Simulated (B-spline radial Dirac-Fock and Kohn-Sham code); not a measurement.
Calculated with a radial finite-basis atomic code, using Dirac-Fock densities.

Q: This computed X-ray form factor belongs to an atom or ion in its tabulated ground configuration. Which?

| sin θ/λ (Å⁻¹) | f₀ |
| --- | --- |
| 0.05 | 49.929 |
| 0.15 | 49.366 |
| 0.25 | 48.270 |
| 0.3 | 47.537 |
| 0.5 | 43.607 |
| 0.6 | 41.202 |
| 0.7 | 38.635 |
| 0.8 | 36.005 |
| 1 | 30.884 |

A: At³⁵⁺, with 50 electrons in [Kr] 4d10 4f4. f₀ tends to the number of electrons as s goes to zero, which the first rows give only roughly, and the rate of fall reflects the nuclear charge, 85.

Q: This computed X-ray form factor belongs to an atom or ion in its tabulated ground configuration. Which?

```
sin θ/λ (Å⁻¹)      f₀
         0.08  11.997
         0.09  11.996
         0.12  11.993
         0.18  11.985
         0.27  11.965
         0.49  11.887
          1.7  10.780
         2.57   9.581
         3.17   8.728
```

A: Am⁸³⁺, with 12 electrons in [Ne] 3s2. f₀ tends to the number of electrons as s goes to zero, which the first rows give only roughly, and the rate of fall reflects the nuclear charge, 95.

Q: This computed X-ray form factor belongs to an atom or ion in its tabulated ground configuration. Which?

| sin θ/λ (Å⁻¹) | f₀ |
| --- | --- |
| 0.05 | 34.986 |
| 0.15 | 34.873 |
| 0.45 | 33.884 |
| 0.5 | 33.632 |
| 1 | 30.078 |
| 1.2 | 28.320 |
| 3 | 15.025 |
| 5 | 8.203 |
| 6 | 6.447 |

A: Sg⁷¹⁺, with 35 electrons in [Ar] 3d10 4s2 4p5. f₀ tends to the number of electrons as s goes to zero, which the first rows give only roughly, and the rate of fall reflects the nuclear charge, 106.

Q: This computed X-ray form factor belongs to an atom or ion in its tabulated ground configuration. Which?

| sin θ/λ (Å⁻¹) | f₀ |
| --- | --- |
| 0.05 | 42.969 |
| 0.45 | 40.578 |
| 0.8 | 36.067 |
| 0.9 | 34.547 |
| 1.1 | 31.403 |
| 1.2 | 29.837 |
| 1.8 | 21.759 |
| 2.5 | 16.190 |
| 5 | 7.402 |

A: Es⁵⁶⁺, with 43 electrons in [Kr] 4d7. f₀ tends to the number of electrons as s goes to zero, which the first rows give only roughly, and the rate of fall reflects the nuclear charge, 99.

Q: This computed X-ray form factor belongs to an atom or ion in its tabulated ground configuration. Which?

| sin θ/λ (Å⁻¹) | f₀ |
| --- | --- |
| 0.15 | 26.102 |
| 0.3 | 21.666 |
| 1 | 7.697 |
| 1.2 | 6.634 |
| 1.4 | 5.928 |
| 3 | 2.275 |
| 3.5 | 1.772 |
| 4 | 1.477 |
| 5 | 1.176 |

A: Ga³⁺, with 28 electrons in [Ar] 3d10. f₀ tends to the number of electrons as s goes to zero, which the first rows give only roughly, and the rate of fall reflects the nuclear charge, 31.
